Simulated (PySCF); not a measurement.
H2O2Zn, triplet, geometry from GFN2-xTB (such geometries of metal compounds can be far from the true shape) (a higher spin typed on purpose: for a closed-shell molecule this is an excited state); HF/def2-SVP, IEF-PCM(methanol) run with PySCF.

PySCF was given this input:
```python
from pyscf import gto, scf, solvent

mol = gto.Mole()
mol.atom = '''
    Zn   -0.11575550    0.65403390   -0.01602038
    O     1.15703791   -0.85931186   -0.34038196
    H     1.03069488   -1.52025164   -1.02095577
    O    -0.79488944   -1.18687483    0.39050273
    H    -0.45521746   -1.73127188    1.10060093
'''
mol.basis = 'def2-svp'
mol.spin = 2
mol.verbose = 3
mol.build()

mf = scf.UHF(mol)
mf = mf.PCM()
mf.with_solvent.method = 'IEF-PCM'
mf.with_solvent.eps = 32.613
mf.with_solvent.lebedev_order = 41
mf.kernel()
mf.analyze()
```

Problem. Predict the main parts of the log of this PySCF run.

Solution. 
```
WARN: PCM is an experimental feature. It is still in testing.
Features and APIs may be changed in the future.

converged SCF energy = -1928.26138327259  <S^2> = 2.0333699  2S+1 = 3.0221647
**** MO energy ****
                             alpha | beta                alpha | beta
MO #1   energy= -353.249504368643  | -353.247294503489  occ= 1 | 1
MO #2   energy= -44.3170348714846  | -44.3155381177115  occ= 1 | 1
MO #3   energy= -38.8939545778782  | -38.894455647116   occ= 1 | 1
MO #4   energy= -38.8927703573534  | -38.8931712068604  occ= 1 | 1
MO #5   energy= -38.8919417373462  | -38.8914290354957  occ= 1 | 1
MO #6   energy= -20.5506899718049  | -20.5188804934172  occ= 1 | 1
MO #7   energy= -20.5505939613606  | -20.5188047403488  occ= 1 | 1
MO #8   energy= -5.60841982369245  | -5.6025089115413   occ= 1 | 1
MO #9   energy= -3.81583395980225  | -3.81371408499016  occ= 1 | 1
MO #10  energy= -3.81384662959412  | -3.81288995970563  occ= 1 | 1
MO #11  energy= -3.81289259514395  | -3.81154820095811  occ= 1 | 1
MO #12  energy= -1.31710853406312  | -1.22637662918308  occ= 1 | 1
MO #13  energy= -1.26370971021426  | -1.1649895236691   occ= 1 | 1
MO #14  energy= -0.769983978345409 | -0.765269187667489 occ= 1 | 1
MO #15  energy= -0.766291388849936 | -0.759881020790189 occ= 1 | 1
MO #16  energy= -0.759265455455686 | -0.757664860125478 occ= 1 | 1
MO #17  energy= -0.758944565702808 | -0.757113291858387 occ= 1 | 1
MO #18  energy= -0.758293709019499 | -0.755623670767718 occ= 1 | 1
MO #19  energy= -0.650092909995752 | -0.610352125485105 occ= 1 | 1
MO #20  energy= -0.622649580260778 | -0.593246733951563 occ= 1 | 1
MO #21  energy= -0.594453730557717 | -0.466604770435691 occ= 1 | 1
MO #22  energy= -0.503741040692955 | -0.452724692507522 occ= 1 | 1
MO #23  energy= -0.493150940078888 | -0.344343847143841 occ= 1 | 1
MO #24  energy= -0.475459529043106 | 0.0653602809624338 occ= 1 | 0
MO #25  energy= -0.239500668741374 | 0.115451352582362  occ= 1 | 0
MO #26  energy= 0.192735251115001  | 0.232447354656673  occ= 0 | 0
MO #27  energy= 0.225924027655514  | 0.264442343242184  occ= 0 | 0
MO #28  energy= 0.231070549894805  | 0.272734635459692  occ= 0 | 0
MO #29  energy= 0.239846866080945  | 0.285350653198223  occ= 0 | 0
MO #30  energy= 0.302931100868499  | 0.360960611743254  occ= 0 | 0
MO #31  energy= 0.448403487880069  | 0.50115366146285   occ= 0 | 0
MO #32  energy= 0.876971291491123  | 0.884073322169076  occ= 0 | 0
MO #33  energy= 0.893864864586775  | 0.912602256897936  occ= 0 | 0

To work with the spin densities directly, `use mulliken_meta_spin()` only printing them here.

 ** Mulliken spin pop alpha/beta on meta-lowdin orthogonal AOs **
 ** Mulliken Spin Density (per atom)  **
spin density of  0 Zn =      0.87113
spin density of  1 O =      0.59196
spin density of  2 H =     -0.02766
spin density of  3 O =      0.59225
spin density of  4 H =     -0.02767
 ** Mulliken pop alpha/beta on meta-lowdin orthogonal AOs **
 ** Mulliken atomic charges   ( Nelec_alpha | Nelec_beta ) **
charge of  0Zn =      0.85792  (    15.00660     14.13547 )
charge of  1O =     -0.75801  (     4.67498      4.08302 )
charge of  2H =      0.32891  (     0.32171      0.34938 )
charge of  3O =     -0.75780  (     4.67502      4.08278 )
charge of  4H =      0.32897  (     0.32168      0.34935 )
Dipole moment(X, Y, Z, Debye): -0.17942,  1.01096, -0.02470
```
